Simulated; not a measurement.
C2H7BClNSi, SMILES `BN(C=C)[SiH2]Cl`. Charge 0, multiplicity 1.

```xyz
13

B    -0.296    0.333    1.897
N    -0.113    0.067    0.524
C    -0.641    0.945   -0.442
C    -0.450    0.881   -1.754
Si    0.743   -1.381    0.036
Cl    2.572   -0.921   -0.773
H    -0.916    1.304    2.219
H     0.168   -0.416    2.703
H    -1.253    1.731   -0.012
H    -0.919    1.612   -2.397
H     0.173    0.132   -2.230
H     0.964   -2.202    1.237
H    -0.032   -2.085   -1.007
```

Question: What are the harmonic wavenumbers in cm⁻¹ at PBE0-D4/def2-TZVP (finite differences of forces, unscaled)? (An estimate is asked.)

Answer: The calculation gave: 72, 113, 138, 233, 318, 349, 475, 515, 546, 624, 675, 724, 749, 880, 894, 898, 946, 1007, 1016, 1026, 1198, 1255, 1350, 1366, 1451, 1712, 2263, 2298, 2586, 2677, 3175, 3187, 3267.

Question: Is this a minimum?

Answer: Yes, all 33 modes are real.

Question: Give the ideal-gas thermochemistry at 298.15 K and 1 bar (rigid rotor, harmonic oscillator; point group C1, symmetry number 1).

Answer: Zero-point energy 239.1 kJ/mol; H(298) − E = 262.0 kJ/mol; entropy 364.4 J/(mol·K), of which translation 168.5, rotation 118.0, vibration 77.9; G(298) − E = 153.4 kJ/mol. Modes under 100 cm⁻¹ are hindered rotations or soft bends, so the harmonic entropy is rough.

Question: And at 400, 500, 600, 800 and 1000 K?

Answer: 
```tsv
T (K)	H − E (kJ/mol)	S (J/mol/K)	G − E (kJ/mol)
400	276.1	405.0	114.1
500	292.6	441.7	71.8
600	311.2	475.5	25.9
800	353.0	535.4	-75.3
1000	399.4	587.1	-187.7
```

Wall-clock times of runs on this molecule (13 atoms): PBE0-D4/def2-TZVP relaxation, 47 s; PBE0-D4/def2-TZVP vibrational analysis, 3.5 min. They ran on 4 threads of Intel Xeon Platinum 8488C. The hosts were shared with other jobs. The program was a development build.
